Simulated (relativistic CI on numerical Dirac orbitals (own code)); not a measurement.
Electric-dipole lines of Ds LXXXIII

These numbers are calculated, not measured: Dirac-Coulomb-Breit CI, separate exchange-only KLI orbitals for each configuration, model QED, unscaled Slater integrals (own radial code, finite nucleus).

CI space (outside the closed core [Ne]): 3s2 3p6 3d10, 3s2 3p6 3d9 4s, 3s2 3p6 3d9 4p, 3s2 3p6 3d9 4d, 3s2 3p5 3d10 4s, 3s2 3p6 3d9 4f, 3s2 3p6 3d8 4s2, 3s2 3p5 3d10 4p, 3s2 3p6 3d8 4s 4p, 3s2 3p6 3d8 4s 4d, 3s2 3p6 3d9 5s, 3s2 3p6 3d8 4p2, 3s2 3p5 3d10 4d, 3s2 3p5 3d9 4s2, 3s2 3p6 3d9 5p, 3s2 3p5 3d10 4f, 3s2 3p6 3d8 4p 4d, 3s 3p6 3d10 4s, 3s2 3p6 3d9 5d, 3s2 3p5 3d9 4s 4p, 3s2 3p6 3d9 5f, 3s2 3p6 3d9 5g, 3s2 3p6 3d8 4d2, 3s2 3p5 3d9 4s 4d, 3s2 3p5 3d9 4p2, 3s2 3p4 3d10 4s2, 3s 3p6 3d10 4p, 3s2 3p6 3d9 6s, 3s 3p6 3d9 4s2, 3s2 3p5 3d10 5s, 3s2 3p6 3d9 6p, 3s2 3p5 3d9 4p 4d, 3s2 3p6 3d9 6d, 3s2 3p4 3d10 4s 4p, 3s2 3p5 3d10 5p, 3s 3p6 3d10 4d. Levels of other configurations are missing.

```tsv
λ vac (nm)	Lower	Upper	A (s⁻¹)	log gf	S velocity/length
0.14951	3s2 3p6 3d10 1S_0 [1]	3s2 3p6 3d9 5f 1P°_1 [173]	8.49e+14	-0.07	0.95
0.15714	3s2 3p6 3d10 1S_0 [1]	3s2 3p6 3d9 5f 1P°_1 [122]	9.82e+14	0.04	0.95
0.19166	3s2 3p6 3d10 1S_0 [1]	3s2 3p5 3d10 4d 1P°_1 [69]	7.97e+14	0.12	0.98
0.20300	3s2 3p6 3d10 1S_0 [1]	3s2 3p6 3d9 4f 1P°_1 [59]	2.27e+15	0.62	0.96
0.21627	3s2 3p6 3d10 1S_0 [1]	3s2 3p6 3d9 4f 1P°_1 [47]	2.00e+15	0.62	0.96
0.25026	3s2 3p6 3d9 4p 3P°_2 [4]	3s2 3p6 3d8 4p2 3P_2 [275]	2.13e+14	0.00	0.95
0.25030	3s2 3p6 3d9 4p 3F°_3 [5]	3s2 3p6 3d8 4p2 3D_3 [276]	1.85e+14	0.09	0.95
0.25077	3s2 3p6 3d9 4s 3D_3 [2]	3s2 3p5 3d9 4s2 3F°_4 [221]	1.53e+14	0.11	0.98
0.25113	3s2 3p6 3d9 4p 3F°_3 [5]	3s2 3p5 3d9 4s 4p 3G_4 [265]	1.91e+14	0.21	0.96
0.39562	3s2 3p6 3d9 4s 3D_2 [7]	3s2 3p5 3d10 4s 3P°_1 [85]	1.86e+14	0.12	0.98
0.44406	3s2 3p6 3d9 4p 3F°_4 [12]	3s2 3p6 3d9 5d 3G_5 [102]	6.16e+13	0.30	1.00
0.46908	3s2 3p6 3d9 4d 3G_4 [18]	3s2 3p6 3d9 5f 3H°_5 [111]	1.17e+14	0.63	0.99
0.46960	3s2 3p6 3d9 4d 3F_3 [20]	3s2 3p6 3d9 5f 3G°_4 [114]	8.68e+13	0.41	0.99
0.49399	3s2 3p6 3d9 4d 3G_5 [24]	3s2 3p6 3d9 5f 3H°_6 [115]	1.26e+14	0.78	0.99
0.49497	3s2 3p6 3d9 4d 3F_4 [29]	3s2 3p6 3d9 5f 3G°_5 [119]	1.07e+14	0.64	0.99
0.53680	3s2 3p6 3d9 4f 3H°_4 [55]	3s2 3p6 3d9 5g 3I_5 [194]	2.16e+14	1.01	1.00
0.53722	3s2 3p6 3d9 4f 3H°_5 [34]	3s2 3p6 3d9 5g 3I_6 [132]	2.16e+14	1.08	1.00
0.53847	3s2 3p6 3d9 4f 3F°_3 [38]	3s2 3p6 3d9 5g 3G_4 [138]	1.54e+14	0.78	1.00
0.53876	3s2 3p6 3d9 4f 3G°_4 [39]	3s2 3p6 3d9 5g 3H_5 [137]	1.83e+14	0.94	1.00
0.53919	3s2 3p6 3d9 4f 3G°_3 [58]	3s2 3p6 3d9 5g 3H_4 [197]	1.92e+14	0.88	1.00
0.54596	3s2 3p6 3d9 4f 3H°_6 [41]	3s2 3p6 3d9 5g 3I_7 [142]	2.19e+14	1.17	0.99
0.54626	3s2 3p6 3d9 4f 1D°_2 [42]	3s2 3p6 3d9 5g 1F_3 [143]	1.62e+14	0.70	0.99
0.54671	3s2 3p6 3d9 4f 3H°_5 [61]	3s2 3p6 3d9 5g 3I_6 [199]	2.18e+14	1.10	0.99
0.54767	3s2 3p6 3d9 4f 3F°_3 [62]	3s2 3p6 3d9 5g 3F_4 [200]	1.93e+14	0.89	0.99
0.54769	3s2 3p6 3d9 4f 3F°_4 [44]	3s2 3p6 3d9 5g 3G_5 [148]	1.80e+14	0.95	0.99
0.54797	3s2 3p6 3d9 4f 3G°_4 [63]	3s2 3p6 3d9 5g 3H_5 [201]	2.03e+14	1.00	0.99
0.54835	3s2 3p6 3d9 4f 3G°_5 [45]	3s2 3p6 3d9 5g 3H_6 [147]	1.96e+14	1.06	0.99
0.54869	3s2 3p6 3d9 4f 3D°_3 [46]	3s2 3p6 3d9 5g 3F_4 [146]	1.68e+14	0.83	0.99
0.60328	3s2 3p6 3d9 4p 3F°_4 [12]	3s2 3p6 3d9 5s 3D_3 [80]	5.55e+13	0.33	1.00
1.0579	3s2 3p6 3d9 4p 3P°_2 [4]	3s2 3p6 3d9 4d 3D_2 [21]	2.04e+13	0.23	0.98
1.0592	3s2 3p6 3d9 4p 3P°_2 [4]	3s2 3p6 3d9 4d 3F_3 [20]	1.11e+13	0.12	1.01
1.0595	3s2 3p6 3d9 4p 3P°_2 [4]	3s2 3p6 3d9 4d 3P_1 [19]	3.51e+13	0.25	0.96
1.0604	3s2 3p6 3d9 4p 3F°_3 [5]	3s2 3p6 3d9 4d 3F_3 [20]	1.41e+13	0.22	0.98
1.0612	3s2 3p5 3d10 4p 3D_2 [17]	3s2 3p5 3d10 4d 3F°_3 [66]	2.27e+13	0.43	1.01
1.0662	3s2 3p6 3d9 4p 3F°_2 [8]	3s2 3p6 3d9 4d 3G_3 [35]	2.48e+13	0.47	1.02
1.0673	3s2 3p6 3d9 4p 3F°_3 [5]	3s2 3p6 3d9 4d 3G_4 [18]	2.46e+13	0.58	1.02
1.1062	3s2 3p6 3d9 4s 1D_2 [3]	3s2 3p5 3d10 4s 1P°_1 [15]	2.89e+13	0.20	0.97
1.1099	3s2 3p6 3d9 4s 3D_3 [2]	3s2 3p5 3d10 4s 3P°_2 [14]	1.47e+13	0.13	0.96
1.1137	3s2 3p6 3d9 4s 1D_2 [3]	3s2 3p5 3d10 4s 3P°_2 [14]	1.03e+13	-0.02	0.98
1.1272	3s2 3p6 3d9 4s 3D_3 [2]	3s2 3p6 3d9 4p 3D°_3 [13]	1.24e+13	0.22	0.99
1.1312	3s2 3p6 3d9 4s 1D_2 [3]	3s2 3p6 3d9 4p 3D°_3 [13]	9.66e+12	0.11	1.02
1.1363	3s2 3p6 3d9 4s 3D_2 [7]	3s2 3p6 3d9 4p 3F°_3 [25]	2.17e+13	0.47	1.02
1.1368	3s2 3p6 3d9 4s 3D_3 [2]	3s2 3p6 3d9 4p 3F°_4 [12]	2.15e+13	0.57	1.03
1.1501	3s2 3p5 3d10 4s 3P°_2 [14]	3s2 3p5 3d10 4p 3D_3 [52]	1.48e+13	0.31	1.00
2.8627	3s2 3p6 3d9 4p 3F°_4 [12]	3s2 3p6 3d9 4d 3G_5 [24]	1.78e+12	0.38	1.04
```

Terms are leading LS components. Brackets give the number of a level in order of energy, since labels repeat. The list gives strong lines, with weight on those to low levels, among the lowest 400 of 2323 levels, so that lines to higher ones, which can be the strongest, are missing. Levels whose partners in the same complex of configurations lie outside the list can be far off, and so can their lines. Rates are taken at the computed energies, electric ones in the length gauge. A velocity-to-length ratio far from 1 marks an uncertain rate.

At this charge energies of transitions that change n are usually good to better than 1 %, and those within a shell (Δn = 0) to a few per cent.

LS names give the leading component of a level, which can be under half, so a name can repeat, a term be missing and a line seem to break the LS rules.

Time and hardware: the run behind this needed 3.8 s (wall time) on one thread (processor not recorded).
